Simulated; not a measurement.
Program: an electronic-structure code. Geometries: PBE0-D4/def2-TZVP. ΔE: electronic, gas phase. CCSD(T)/CBS adds triple-zeta CCSD(T) − MP2 to the extrapolated MP2 energy (def2 sets, frozen cores). DFT in def2-TZVPP. B3LYP here is the variant with VWN-RPA as its local correlation; programs differ in this. Elements past krypton have def2 core potentials. For I outer-core shells are correlated without core-valence functions, which leaves a few kJ/mol of doubt a bond. One conformer a species, not always the lowest.

Reaction (formal exchange of groups at a C–C bond): `C=CCC#CC` + `[SiH3]I` → `C=C[SiH2]I` + `CC#CC`

`C=CCC#CC`:

```xyz
14

C    -1.923   -1.942    0.946
C    -1.032   -1.524    0.062
C    -1.076   -0.185   -0.615
C     0.156    0.572   -0.437
C     1.183    1.177   -0.279
C     2.418    1.912   -0.086
H    -2.758   -1.317    1.250
H    -1.852   -2.923    1.401
H    -0.198   -2.164   -0.215
H    -1.927    0.391   -0.238
H    -1.249   -0.329   -1.690
H     3.085    1.384    0.600
H     2.949    2.047   -1.032
H     2.223    2.902    0.333
```

`[SiH3]I`:

Z-matrix (Å, degrees):
```
Si
I 1 2.439
H 1 1.481 2 108.4
H 1 1.481 2 108.5 3 -120.0
H 1 1.481 2 108.5 3 120.0
```

`C=C[SiH2]I`:

Z-matrix (Å, degrees):
```
Si
C 1 1.849
I 1 2.450 2 110.0
H 1 1.483 2 112.2 3 117.9
H 1 1.483 2 109.6 3 -118.7
C 2 1.330 1 121.9 3 116.6
H 2 1.088 1 119.1 3 -63.3
H 6 1.086 2 122.1 1 179.7
H 6 1.086 2 121.8 1 -0.4
```

`CC#CC`:

Cartesian coordinates in Å:
```
C -1.194 -1.500 0.732
C -0.349 -0.439 0.215
C 0.350 0.439 -0.214
C 1.194 1.500 -0.732
H -0.593 -2.306 1.162
H -1.861 -1.127 1.513
H -1.813 -1.931 -0.059
H 1.175 1.519 -1.825
H 0.860 2.478 -0.375
H 2.232 1.366 -0.418
```

| level | ΔE (kJ/mol) | difference from CCSD(T)/CBS |
| --- | --- | --- |
| PBE-D4 | -42.7 | -0.5 |
| r2SCAN-D4 | -44.2 | -2.0 |
| PBE0-D4 | -42.2 | 0.0 |
| B3LYP-D4 | -43.4 | -1.2 |
| ωB97X-V | -39.7 | 2.5 |
| ωB97M-V | -42.4 | -0.2 |
| B2PLYP | -41.7 | 0.5 |
| PBE | -41.5 | 0.7 |
| r2SCAN | -44.1 | -1.9 |
| PBE0 | -41.0 | 1.2 |
| B3LYP | -41.1 | 1.1 |
| HF/def2-TZVPP | -37.8 | 4.4 |
| MP2/def2-TZVPP | -42.1 | 0.1 |
| SCS-MP2/def2-TZVPP | -39.8 | 2.4 |
| CCSD/def2-TZVPP | -39.3 | 2.9 |
| CCSD(T)/def2-TZVPP | -40.0 | 2.2 |
| HF/def2-QZVPP | -37.7 | 4.5 |
| MP2/def2-QZVPP | -43.4 | -1.2 |
| SCS-MP2/def2-QZVPP | -41.1 | 1.1 |
| HF/CBS(def2) | -37.7 | 4.5 |
| MP2/CBS(def2) | -44.3 | -2.1 |
| CCSD/CBS(def2) | -41.5 | 0.7 |
| CCSD(T)/CBS | -42.2 | 0 |

Largest T1 diagnostic among the species: 0.011.

CCSD(T)/CBS has its own doubt, a few kJ/mol and more with outer-core shells, so smaller differences from it don't rank the levels.

Wall-clock times of runs on species here (5 to 14 atoms): PBE-D4/def2-TZVPP single point (4 runs), 1.3 to 3.4 s each; B3LYP-D4/def2-TZVPP single point (4 runs), 1.8 to 6.5 s each; wB97X-V/def2-TZVPP single point (4 runs), 4 to 9.5 s each; wB97M-V/def2-TZVPP single point (4 runs), 5.5 to 15 s each; PBE0-D4/def2-TZVP relaxation (4 runs), 9.5 to 85 s each; CCSD(T)/def2-TZVPP single point (4 runs), 13 s to 19 min each. They ran on 2 to 4 threads of Arm Neoverse V1 (where recorded). Some hosts were shared with other jobs. The program was a development build.
